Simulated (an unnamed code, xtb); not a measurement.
PBE against CCSD(T) for [SiH2F]+, multiplicity 1. Each level is taken at its own relaxed geometries (xtb for GFN1-xTB, GFN2-xTB; the unnamed code for the rest; where no basis is named, def2-TZVP; correlated levels with the program's default frozen cores; DFT functionals carry a dispersion term only where D3 is named).

The structure compared is the lowest at CCSD(T) among those that both levels reach and that pass the checks made (modes over 15 cm⁻¹, clear bonding, no singlet with degenerate open orbitals and, where defined, T1 under 0.022 for singlets or 0.03 for open shells and <S²> within 0.1 of the pure value). Its geometry at PBE:

```xyz
4

Si     0.0328     0.0000    -0.0593
F     -0.7191     0.0000     1.3019
H     -0.8247     0.0000    -1.2666
H      1.5112     0.0000     0.0241
```
Charge +1, spin multiplicity 1.

```
quantity                               GFN1-xTB  GFN2-xTB  HF/STO-3G     HF  LDA/6-31G*    PBE    MP2  CCSD(T)
-------------------------------------  --------  --------  ---------  -----  ----------  -----  -----  -------
mean F–Si bond (Å)                        1.546     1.565      1.561  1.514       1.557  1.555  1.540      ___
mean Si–H bond (Å)                        1.443     1.451      1.435  1.450       1.490  1.481  1.457      ___
highest mode (cm⁻¹)                        2265      2398       2882   2506        2314   2295   2452      ___
harmonic zero-point energy (kcal/mol)     10.16     10.78      13.36  12.33       11.22  11.07  11.87      ___
```

Question: Estimate the withheld CCSD(T) values from the levels shown.

Answer: 
- mean F–Si bond (Å), CCSD(T): 1.538
- mean Si–H bond (Å), CCSD(T): 1.462
- highest mode (cm⁻¹), CCSD(T): 2407
- harmonic zero-point energy (kcal/mol), CCSD(T): 11.68

PBE − CCSD(T): mean F–Si bond (Å) +0.017; mean Si–H bond (Å) +0.019; highest mode (cm⁻¹) -111; harmonic zero-point energy (kcal/mol) -0.61.

The ab initio and DFT runs are restricted. Only some starts were tried; other isomers or loose complexes may lie lower. Modes are matched by rank, not by symmetry. 

CCSD(T) is a level with limits of its own, so these are differences from it and not errors. Differences are taken before rounding.
Bonds are judged by distance (1.2 times the sum of covalent radii, 1.32 for bridging hydrogen, 1.5 where pieces are held stiffly; atoms across a flat four-ring of two O, N, S or halogen bridges, and doubly bridged s-block atoms, are not joined).
